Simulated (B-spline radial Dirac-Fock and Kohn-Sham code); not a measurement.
**Ionisation of each subshell: Cf¹⁴⁺**

System: the Cf¹⁴⁺ ion in the configuration [Xe] 4f14 5d10 5f3 6s2 6p1; nuclear rms radius 5.8435 fm (A = 251).

Input file task.json (cfg lists n, l and occupation; rrms is the nuclear radius in fm):

```json
{"items": [{
  "Z": 98,
  "q": 14,
  "cfg": [[1, 0, 2], [2, 0, 2], [2, 1, 6], [3, 0, 2], [3, 1, 6], [3, 2, 10], [4, 0, 2], [4, 1, 6], [4, 2, 10], [4, 3, 14], [5, 0, 2], [5, 1, 6], [5, 2, 10], [5, 3, 3], [6, 0, 2], [6, 1, 1]],
  "A": 251,
  "rrms": 5.8435,
  "do": ["binding"]
}]}
```

Run with: `python xray_run.py task.json out`

Calculated with a radial B-spline solver, using Dirac-Fock ΔSCF + Breit + QED. Electron correlation is not included. Energies are counted from the vacuum level.

All terms are in eV, carry their sign (relaxation lowers the binding energy) and add up to the binding energy; ⟨r⟩ is the mean radius of the orbital in the initial state.

```csv
subshell,−ε (Koopmans),relaxation,Gaunt,retardation,self-energy,vacuum polarisation,binding energy,⟨r⟩ (bohr)
1s,136240.6,-104.44,-664.70,64.72,-443.72,122.09,135214.5,0.012
2s,26492.0,-59.88,-83.81,6.70,-75.88,20.37,26299.5,0.051
2p1/2,25587.5,-66.25,-140.43,12.64,-9.18,3.02,25387.3,0.041
2p3/2,20316.5,-58.75,-85.80,21.21,-7.06,-0.58,20185.5,0.052
3s,7109.7,-31.59,-17.14,1.42,-17.83,4.82,7049.4,0.133
3p1/2,6696.6,-33.38,-28.43,2.05,-2.62,0.79,6635.0,0.125
3p3/2,5450.6,-29.31,-16.86,4.39,-1.91,-0.19,5406.7,0.145
3d3/2,4810.5,-33.25,-12.65,1.27,1.08,-0.21,4766.7,0.124
3d5/2,4569.2,-31.95,-8.95,1.39,0.49,-0.20,4530.0,0.130
4s,2118.3,-12.43,-4.15,0.35,-4.85,1.32,2098.6,0.288
4p1/2,1926.9,-12.69,-6.94,0.48,-0.61,0.20,1907.4,0.286
4p3/2,1587.3,-10.68,-3.72,1.10,-0.43,-0.07,1573.5,0.322
4d3/2,1285.7,-11.08,-2.25,0.19,0.34,-0.07,1272.8,0.317
4d5/2,1224.3,-10.51,-1.35,0.23,0.19,-0.07,1212.8,0.328
4f5/2,826.4,-11.61,-0.10,-0.09,0.32,-0.06,814.8,0.312
4f7/2,809.8,-11.30,0.31,-0.08,0.26,-0.05,798.9,0.317
5s,695.5,-3.24,-1.04,0.09,-1.28,0.35,690.4,0.588
5p1/2,614.1,-3.12,-1.68,0.11,-0.12,0.05,609.3,0.607
5p3/2,525.9,-2.40,-0.84,0.27,-0.08,-0.03,522.8,0.678
5d3/2,401.7,-2.09,-0.38,0.03,0.11,-0.02,399.4,0.729
5d5/2,387.8,-1.90,-0.19,0.04,0.07,-0.02,385.8,0.752
5f,251.1,-1.18,0.11,-0.02,0.07,-0.01,250.1,0.898
6s,284.1,-0.47,-0.30,0.02,-0.38,0.10,283.1,1.140
6p,240.6,-0.30,-0.33,0.07,-0.02,0.00,240.0,1.321
```

For the deepest level, K (1s), the Breit terms make up -0.444 % of the binding energy, QED -0.238 % and orbital relaxation -0.077 %.

Going to the tabulated ground configuration of the next ion removes an electron from P2,3 (6p), computed at 240.0 eV. NIST lists 265 ± 14 eV as the ionisation energy of this species (theoretical), +24.98 eV from the computed value. Where a p, d or f shell is open in either ion the computed value averages over both j values and all terms, while the table refers to the lowest levels; that difference holds spin-orbit splitting (largest in heavy or highly charged ions), term energies where several electrons share open shells, and correlation, and it can reach 10 % or more.
